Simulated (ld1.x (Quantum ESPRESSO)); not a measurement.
americium: TM pseudisation with PBEsol, scalar-relativistic reference atom.

ld1.x (Quantum ESPRESSO) 7.5 input, shortened:

```
&input
   title='Am', zed=95., rel=1, dft='PBESOL', iswitch=3,
   config='[Rn] 5f6.5 6d0.5 7s2 7p0'
 /
 &inputp
   pseudotype=2, tm=.true., lloc=0,
   nlcc=.true.
 /
4
6P  2  1   6.00   0.00  2.15  2.15  0.0
6D  3  2   0.50   0.00  2.92  2.92  0.0
5F  4  3   6.50   0.00  1.70  1.70  0.0
6S  1  0   2.00   0.00  1.75  1.75  0.0
 &test
   configts(1)='5f6.5 6s2 6p6 6d0.5 7s2 7p0'
 /
```

Occupied shells without a wave of their own: 7s. They enter only through the test configuration that unscreens the potential, and ld1.x also counts them in the model core charge.

Q: Does the generator finish with these settings?

A: Yes, a potential is produced.

Q: Estimate the cutoffs (Ry, on a coarse ladder) from which the occupation-weighted sum of valence levels, in a spherical-Bessel basis at the reference potential, stays within 10 and 1 mRy of its value at 400 Ry.

A: 100 Ry and 120 Ry.

Q: Does the potential have ghost states?

A: No extra level below or beside the all-electron valence levels (p, d, f, s tested).

Q: Which valence shell sets the plane-wave cutoff?

A: 5f: its level needs 110 Ry to come within 1 mRy, against 70 Ry for 6s.

Q: Tests: 5f7 6s2 6p6 6d0 7s2 7p0; 5f7 6s2 6p6 6d0 7s1 7p0; 5f7 6s2 6p6 6d0 7s0 7p0; 5f8 6s2 6p6 6d0 7s0 7p0; 5f6 6s2 6p6 6d0 7s2 7p0; 5f6 6s2 6p6 6d0 7s0 7p0; 5f7 6s2 6p6 6d0 7s0 7p1. Which has the largest error in its energy relative to the reference configuration, and how large is it?

A: 5f6 6s2 6p6 6d0 7s0 7p0, with -2156 meV (all-electron minus pseudo) on +39.93 eV.

ld1.x takes every shell without a wave as core, so the model core holds the 7s electrons as well and exchange and correlation see them twice. This cancels in the reference configuration, but the file is broken for other ones, and its errors say nothing about a proper core correction.

The calculation behind this took 3 s on one thread (processor not recorded).
